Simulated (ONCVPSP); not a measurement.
Pseudopotential generation for In (Z = 49): ONCV, LDA (Perdew-Wang 92), scalar-relativistic.

```json
{
  "Element": "In",
  "Generator": "ONCVPSP 4.0.1",
  "Type": "optimised norm-conserving Vanderbilt (ONCV)",
  "Functional": "LDA (Perdew-Wang 92)",
  "Relativity": "scalar-relativistic",
  "Frozen core": "[Kr]",
  "Valence charge": "13",
  "Reference configuration": "4d10 5s2 5p1",
  "Partial waves": "5s: rc 1.85 bohr, ncon 4, nbas 7, qcut 4.1 1/bohr, 2 projectors, debl 0.8 Ha; 5p: rc 2.30 bohr, ncon 3, nbas 8, qcut 4.2 1/bohr, 2 projectors, debl 3.1 Ha; 4d: rc 1.10 bohr, ncon 4, nbas 8, qcut 8.6 1/bohr, 2 projectors, debl 1.3 Ha",
  "Local potential": "polynomial inside 0.70 bohr (lpopt 5, dvloc0 0 Ha)",
  "Core correction": "Teter function, fcfact 1.5, rcfact 1.75"
}
```

All-electron outer shells of the reference configuration (LDA (PZ), scalar-relativistic, ld1.x):

| shell | level (eV) | outermost node (bohr) | outermost maximum (bohr) |
| --- | --- | --- | --- |
| 4s | -119.46 | 0.41 | 0.77 |
| 4p | -78.05 | 0.42 | 0.82 |
| 4d | -18.71 | 0.40 | 0.94 |
| 5s | -8.49 | 1.02 | 2.13 |
| 5p | -2.70 | 1.14 | 2.85 |

Q: Estimate the cutoffs (Ha) at which the residual kinetic energy of the hardest occupied pseudo-wave falls to 1 and 0.1 mHa per electron.

A: 40 Ha and 163 Ha.

Q: What does a ghost test show?

A: Ghosts flagged at negative energy: s at -106.5 eV, s at -12.3 eV, p at -254.8 eV; GHOST(+) flagged for p at 148.5 eV. A true bound ghost makes a file unfit for plane-wave use.

Q: Which valence shell sets the plane-wave cutoff?

A: 4d: 40 Ha for 1 mHa per electron, against 6 Ha for 5s.

Its largest configuration-test error is -6.0 meV (4d10 5s1 5p1). 2 of 4 tests not solved or not reliable.

Run time: the ONCVPSP run behind this took 3.6 s on one thread (processor not recorded).
